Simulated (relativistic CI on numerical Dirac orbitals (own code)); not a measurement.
## Electric-dipole lines of At LXXII

Method of calculation: Dirac-Coulomb-Breit CI, KLI orbitals optimised for each configuration, model QED (radiative potential, 1s self-energy scaled to tabulated hydrogen-like ionisation energies), unscaled Slater integrals (own radial code, finite nucleus).

Configuration list (outside the closed core [Ne]): 3s2 3p2, 3s2 3p 3d, 3s 3p3, 3s2 3d2, 3p4, 3s 3p2 3d, 3p2 3d2, 3s 3p 3d2, 3p3 3d, 3s2 3d 4s, 3s2 3d 4p, 3s2 3p 4s, 3s 3p 3d 4s, 3p3 4s, 3s 3p 3d 4p, 3s2 3p 4p, 3p3 4p, 3s2 3p 4d, 3p2 3d 4s, 3s2 3p 4f, 3s 3p2 4s, 3p2 3d 4p, 3s 3p2 4p, 3s 3p2 4d, 3s 3p2 4f, 3s2 4s2, 3s2 3p 5s, 3s2 3p 5p, 3s2 4s 4p, 3s2 3p 5d, 3s2 3p 5f, 3s2 3p 5g, 3s2 4p2, 3s 3p 4s2, 3s 3p 4s 4p, 3s 3p2 5s. Levels of other configurations are missing.

```csv
λ vac (nm),Lower,Upper,A (s⁻¹),gf,Branching (%)
0.26355,3s2 3p2 3P_0 [1],3s2 3p 4d 3D°_1 [348],1.88e+14,5.88e-01,82.4
0.27493,3s2 3p2 1D_2 [3],3s 3p2 4p 3D°_3 [381],8.65e+13,6.86e-01,71.2
0.30421,3s 3p3 3P°_2 [4],3s 3p2 4d 3D_3 [361],1.97e+14,1.91e+00,93.3
0.30444,3s2 3p2 3P_1 [2],3s2 3p 4d 3P°_2 [349],1.72e+14,1.20e+00,88.8
0.30492,3s2 3p2 1D_2 [3],3s2 3p 4d 3F°_3 [350],2.03e+14,1.98e+00,99.6
0.30638,3s 3p3 3D°_1 [5],3s 3p2 4d 3F_2 [362],1.44e+14,1.02e+00,71.0
0.31917,3s2 3p 3d 3F°_2 [6],3s2 3p 4f 3G_3 [353],4.04e+14,4.32e+00,92.5
0.31978,3s 3p2 3d 3D_1 [10],3s 3p2 4f 3F°_2 [365],3.72e+14,2.85e+00,84.1
0.32026,3s 3p2 3d 3D_2 [11],3s 3p2 4f 3F°_3 [366],4.04e+14,4.35e+00,91.9
0.32317,3s2 3p 3d 3D°_1 [7],3s2 3p 4f 3F_2 [354],2.80e+14,2.19e+00,64.7
0.33156,3s2 3p 3d 3F°_3 [9],3s2 3p 4f 3G_4 [356],4.14e+14,6.15e+00,99.4
0.33166,3s2 3p 3d 3P°_2 [8],3s2 3p 4f 3D_3 [355],3.85e+14,4.44e+00,91.5
0.33186,3s 3p2 3d 3D_3 [12],3s 3p2 4f 3F°_4 [367],4.21e+14,6.25e+00,99.5
0.33267,3s 3p2 3d 3F_2 [13],3s 3p2 4f 3G°_3 [368],4.05e+14,4.70e+00,95.5
1.2275,3s2 3p2 3P_0 [1],3s2 3p 3d 3D°_1 [7],1.62e+13,1.10e+00,99.9
1.2302,3s2 3p 3d 3P°_2 [8],3s2 3d2 3P_2 [71],1.06e+13,1.20e+00,72.2
1.2310,3s2 3p2 3P_1 [2],3s2 3p 3d 3P°_1 [23],1.29e+13,8.81e-01,92.2
1.2318,3s 3p2 3d 3D_2 [11],3s 3p 3d2 3D°_2 [77],1.43e+13,1.63e+00,84.6
1.2349,3s2 3p 3d 3F°_3 [9],3s2 3d2 1G_4 [70],1.05e+13,2.15e+00,94.0
1.2377,3s 3p3 3D°_1 [5],3s 3p2 3d 3D_1 [44],1.51e+13,1.04e+00,86.6
1.2391,3s 3p2 3d 3D_3 [12],3s 3p 3d2 3F°_4 [98],1.07e+13,2.22e+00,93.8
1.2420,3s 3p3 3P°_2 [4],3s 3p2 3d 3D_2 [41],1.08e+13,1.25e+00,86.2
1.2424,3s 3p2 3d 3F_2 [13],3s 3p 3d2 3G°_3 [100],8.58e+12,1.39e+00,83.8
1.2434,3s2 3p2 1D_2 [3],3s2 3p 3d 3D°_2 [24],1.28e+13,1.48e+00,72.7
1.2491,3s 3p2 3d 3D_3 [12],3s 3p 3d2 5D°_3 [96],1.01e+13,1.65e+00,94.2
1.2491,3s2 3p 3d 3F°_3 [9],3s2 3d2 3F_3 [69],8.71e+12,1.43e+00,62.0
1.2556,3s 3p3 3P°_2 [4],3s 3p2 3d 3D_3 [38],6.60e+12,1.09e+00,84.4
1.2561,3s2 3p2 1D_2 [3],3s2 3p 3d 3F°_3 [22],7.24e+12,1.20e+00,100.0
1.2702,3s2 3p 3d 3D°_1 [7],3s2 3d2 3F_2 [46],1.58e+13,1.91e+00,67.7
1.3068,3s2 3p 3d 3F°_2 [6],3s 3p2 3d 3G_3 [40],7.58e+12,1.36e+00,88.1
```

Terms are leading LS components. Brackets give the number of a level in order of energy, since labels repeat. The list gives strong lines, with weight on those to low levels, without lines whose two gauges differ by over a factor of 2.5, among the lowest 400 of 1108 levels, so that lines to higher ones, which can be the strongest, are missing. Levels whose partners in the same complex of configurations lie outside the list can be far off, and so can their lines. Rates are taken at the computed energies, electric ones in the length gauge.

At this charge energies of transitions that change n are usually good to better than 1 %, and those within a shell (Δn = 0) to a few per cent.

LS names give the leading component of a level, which can be under half, so a name can repeat, a term be missing and a line seem to break the LS rules.

The calculation behind this took 2.4 s of wall time on one thread (processor not recorded).
